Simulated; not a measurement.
Values are calculated unless marked as measured or tabulated.
Rn29+, 57 electrons, occupied as [Kr] 4d10 4f11 (the NIST ground configuration).

Code: a radial shooting solver on a logarithmic mesh with Libxc functionals. Model: Dirac Kohn-Sham, LB94 model potential, spin-unpolarised, spherical densities, finite nucleus; open shells fill j = l - 1/2 first; Fermi nuclear charge, rms radius 5.6915 fm.

Energy parts (hartree):
part                   energy
kinetic            27610.7797
electron-nucleus  -57316.6117
Hartree             6878.8608
(The LB94 potential has no energy functional, so no total or exchange-correlation energy is given.)

Orbitals (lengths in bohr, moments of r in powers of bohr; r(max) is where P^2 peaks):
| orbital | occ. | eigenvalue (hartree) | r(max) |
|---|---|---|---|
| 1s1/2 | 2 | -3659.868 | 0.009120 |
| 2s1/2 | 2 | -693.9999 | 0.05359 |
| 2p1/2 | 2 | -669.9529 | 0.03880 |
| 2p3/2 | 4 | -568.0464 | 0.04702 |
| 3s1/2 | 2 | -195.1875 | 0.1508 |
| 3p1/2 | 2 | -184.0904 | 0.1400 |
| 3p3/2 | 4 | -160.9715 | 0.1564 |
| 3d3/2 | 4 | -142.7097 | 0.1208 |
| 3d5/2 | 6 | -137.8513 | 0.1253 |
| 4s1/2 | 2 | -70.04347 | 0.3350 |
| 4p1/2 | 2 | -65.11663 | 0.3310 |
| 4p3/2 | 4 | -59.05186 | 0.3627 |
| 4d3/2 | 4 | -50.98893 | 0.3503 |
| 4d5/2 | 6 | -49.81712 | 0.3595 |
| 4f5/2 | 6 | -39.37780 | 0.3047 |
| 4f7/2 | 5 | -39.06832 | 0.3086 |

The highest occupied level is 4f7/2 at -1063.1 eV. Summed over all electrons, <r^2> = 5.219 bohr^2, which gives a Langevin (diamagnetic) susceptibility term of -4.13 x 10^-6 cm^3/mol. The density falls to 0.001 e/bohr^3 at r = 1.19 bohr. For comparison, the ionisation energy in NIST's Atomic Spectra Database is 1050 eV (theoretical). In exact Kohn-Sham theory the highest level is minus the ionisation energy, but local and semilocal functionals leave it too shallow, through self-interaction and a potential that decays too fast; potentials with the right tail come closer. The electron density at the nucleus is 3.756e+06 e/bohr^3.

Beside tabulated values, note that spin-unpolarised runs miss the spin-polarisation part of the exchange energy of open shells.

The calculation behind this took 0.17 s of wall time on one thread (processor not recorded).
